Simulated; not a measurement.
Species: the americium ion Am+. Configuration: [Xe] 4f14 5d10 5f7 6p6 7s1 7p2 (not the ground configuration). Calculated with a radial shooting solver on a logarithmic mesh with Libxc functionals: scalar-relativistic Kohn-Sham, r2SCAN, spin-polarised, spherical densities, finite nucleus; open shells are filled with parallel spins first (spin-orbit coupling, left out, can overturn this in heavy ions); meta-GGA in the generalised Kohn-Sham scheme; Fermi nuclear charge, rms radius 5.9048 fm.

Local quantities along the radius. ELF = 1/(1 + alpha^2) is the electron localisation function; alpha = (tau - tau_W)/tau_unif compares the Pauli kinetic energy density with that of the uniform gas (summed over spins). tau is taken from the large components.

r (bohr),ELF,alpha
0.001382,0.999,0.02468
0.001903,0.999,0.03106
0.002621,0.998,0.04180
0.003638,0.996,0.06203
0.00501,0.990,0.1021
0.0069,0.964,0.1926
0.009502,0.853,0.4157
0.01309,0.544,0.9158
0.01802,0.337,1.404
0.02482,0.479,1.042
0.03417,0.719,0.6244
0.04706,0.685,0.6778
0.06481,0.383,1.270
0.08997,0.496,1.008
0.1239,0.703,0.6497
0.1706,0.382,1.272
0.235,0.495,1.009
0.3236,0.711,0.6375
0.4456,0.347,1.371
0.6137,0.534,0.9348
0.8451,0.608,0.8033
1.164,0.378,1.283
1.603,0.461,1.080
2.207,0.236,1.801
3.064,0.311,1.487
4.22,0.763,0.5578
5.811,0.543,0.9168
8.002,0.060,3.956
11.02,0.001,43.78

On this mesh the ELF has minima near r = 0.018, 0.076, 0.20, 0.52, 1.2, 2.6 bohr, which separate the shells, and maxima near 0.040 (0.74), 0.12 (0.70), 0.32 (0.71), 0.72 (0.67), 1.6 (0.46), 4.2 (0.76).

Time and hardware: the run behind this took 0.21 s of wall time on one thread of Intel Xeon 6975P-C. The host was shared with other jobs.
